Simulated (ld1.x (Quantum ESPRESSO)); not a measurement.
Pseudopotential generation for Zr (Z = 40): ultrasoft, PBE, scalar-relativistic.

The input file (ld1.x (Quantum ESPRESSO) 7.5):

```
&input
   title='Zr', zed=40., rel=1, dft='PBE', iswitch=3,
   config='[Kr] 4d2 5s2 5p0',
   nld=3, rlderiv=4.00, eminld=-4.0, emaxld=5.0, deld=0.02
 /
 &inputp
   pseudotype=3, tm=.true., lloc=-1, rcloc=3.55,
   nlcc=.false.,
   which_augfun='PSQ', rmatch_augfun_nc=.true.,
   file_pseudopw='Zr.UPF', file_wfcaegen='ae.wfc', file_wfcncgen='nc.wfc', file_beta='beta', file_chi='chi', file_wfcusgen='us.wfc'
 /
6
5S  1  0   2.00   0.00  3.20  3.70  0.0
5S  1  0   0.00   0.45  3.20  3.70  0.0
4P  2  1   6.00   0.00  1.90  2.15  0.0
5P  3  1   0.00   0.00  1.90  2.15  0.0
4D  3  2   2.00   0.00  1.80  2.35  0.0
4D  3  2   0.00   3.80  1.80  2.35  0.0
 &test
   configts(1)='4p6 4d2 5s2 5p0'
 /
```

Command:

```bash
ld1.x < Zr.in > Zr.out
```

Resulting log (shortened: banner, matrices, multipoles, cross overlaps and the repeated all-electron block are left out):

```
Program LD1 v.7.5
     --------------------------- All-electron run ----------------------------

     Zr
     scalar relativistic calculation

     atomic number is 40.00
     dft =PBE   lsd =0 sic =0 latt =0  beta=0.20 tr2=1.0E-14
     Exchange-correlation= PBE
                           (   1   4   3   4   0   0   0)
     mesh =1225 r(mesh) = 100.59681 a.u. xmin = -7.00 dx = 0.01250
     1 Ry =  13.60569312 eV, c = 137.03599908

     n l     nl                  e(Ry)          e(Ha)          e(eV)
     1 0     1S 1( 2.00)     -1310.1237      -655.0619    -17825.1411
     2 0     2S 1( 2.00)      -181.5303       -90.7651     -2469.8452
     2 1     2P 1( 6.00)      -161.8775       -80.9388     -2202.4559
     3 0     3S 1( 2.00)       -29.7501       -14.8750      -404.7707
     3 1     3P 1( 6.00)       -23.3474       -11.6737      -317.6579
     4 0     4S 1( 2.00)        -4.0060        -2.0030       -54.5045
     4 1     4P 1( 6.00)        -2.3859        -1.1929       -32.4614
     3 2     3D 1(10.00)       -12.8408        -6.4204      -174.7080
     4 2     4D 1( 2.00)        -0.2645        -0.1323        -3.5989
     5 0     5S 1( 2.00)        -0.3263        -0.1631        -4.4392
     5 1     5P 1( 0.00)        -0.1080        -0.0540        -1.4693

     final scf error:  3.8E-15 reached in  25 iterations

     Etot =   -7197.066779 Ry,   -3598.533389 Ha,  -97921.081979 eV

     Ekin =    7400.180090 Ry,    3700.090045 Ha,  100684.579354 eV
     Encl =  -17329.433663 Ry,   -8664.716831 Ha, -235778.956414 eV
     Eh   =    2959.970718 Ry,    1479.985359 Ha,   40272.453242 eV
     Exc  =    -227.783923 Ry,    -113.891962 Ha,   -3099.158161 eV

     normalization and overlap integrals

     s(1S/1S) =  1.000000  <r> =   0.0371  <r2> =    0.0019  r(max) =   0.0241
     s(2S/2S) =  1.000000  <r> =   0.1626  <r2> =    0.0312  r(max) =   0.1368
     s(2P/2P) =  1.000000  <r> =   0.1417  <r2> =    0.0245  r(max) =   0.1093
     s(3S/3S) =  1.000000  <r> =   0.4585  <r2> =    0.2410  r(max) =   0.4060
     s(3P/3P) =  1.000000  <r> =   0.4621  <r2> =    0.2489  r(max) =   0.4010
     s(4S/4S) =  1.000000  <r> =   1.2129  <r2> =    1.6687  r(max) =   1.0764
     s(4P/4P) =  1.000000  <r> =   1.3687  <r2> =    2.1516  r(max) =   1.1748
     s(3D/3D) =  1.000000  <r> =   0.4525  <r2> =    0.2477  r(max) =   0.3495
     s(4D/4D) =  1.000000  <r> =   2.2977  <r2> =    6.6283  r(max) =   1.5859
     s(5S/5S) =  1.000000  <r> =   3.7281  <r2> =   15.8828  r(max) =   3.1538
     s(5P/5P) =  1.000000  <r> =   5.1644  <r2> =   31.0604  r(max) =   4.1521

     ------------------------ End of All-electron run ------------------------

     --------------------- Generating US pseudopotential ---------------------

      Generating local potential from pseudized AE potential:
      Matching radius rcloc =   3.5500

      Local pseudo, rcloc= 3.529 Estimated cut-off energy=     1.94 Ry
      Wfc-us  5S rcutus= 3.710  Estimated cut-off energy=     3.42 Ry
      Wfc-us  5S rcutus= 3.710  Estimated cut-off energy=     5.56 Ry
      Wfc-us  4P rcutus= 2.141  Estimated cut-off energy=    18.51 Ry
      Wfc-us  5P rcutus= 2.141  Estimated cut-off energy=    34.15 Ry
      Wfc-us  4D rcutus= 2.366  Estimated cut-off energy=    20.45 Ry
      Wfc-us  4D rcutus= 2.366  Estimated cut-off energy=    19.22 Ry

     Q pseudized with Bessel functions
     Expected ecutrho=     128.2546 due to l1=  1   l2=  2

     ------------------- End of pseudopotential generation -------------------

     Computing logarithmic derivative in   4.02446
     Computing logarithmic derivative in   4.02446
     Computing the partial wave expansion
     R is outside the sphere for l=    0 j= 0.00
     R is outside the sphere for l=    0 j= 0.00
     R is outside the sphere for l=    1 j= 0.00
     R is outside the sphere for l=    1 j= 0.00
     R is outside the sphere for l=    2 j= 0.00
     R is outside the sphere for l=    2 j= 0.00

     ---------------------- Testing the pseudopotential ----------------------

     Zr
     scalar relativistic calculation

     atomic number is 40.00   valence charge is 10.00
     dft =PBE   lsd =0 sic =0 latt =0  beta=0.20 tr2=1.0E-14
     mesh =1225 r(mesh) = 100.59681 xmin = -7.00 dx = 0.01250

     n l     nl             e AE (Ry)        e PS (Ry)    De AE-PS (Ry)
     2 1     4P   1( 6.00)       -2.38587       -2.38587       -0.00000
     3 2     4D   1( 2.00)       -0.26451       -0.26451        0.00000
     1 0     5S   1( 2.00)       -0.32628       -0.32628        0.00000
     3 1     5P   1( 0.00)       -0.10799       -0.10799       -0.00000

     eps = 7.2E-16  iter =  3

     Etot =   -7197.066779 Ry,   -3598.533389 Ha,  -97921.081979 eV
     Etotps =   -60.753452 Ry,     -30.376726 Ha,    -826.592825 eV

     Ekin =      19.733928 Ry,       9.866964 Ha,     268.493769 eV
     Encl =    -100.454821 Ry,     -50.227410 Ha,   -1366.757461 eV
     Ehrt =      47.712858 Ry,      23.856429 Ha,     649.166509 eV
     Ecxc =      -8.251798 Ry,      -4.125899 Ha,    -112.271432 eV
     Epseu=     -19.493620 Ry,      -9.746810 Ha,    -265.224210 eV

     ---------------------- End of pseudopotential test ----------------------
```

Generation and configuration tests took about 0.95 s on one core of a shared server CPU.
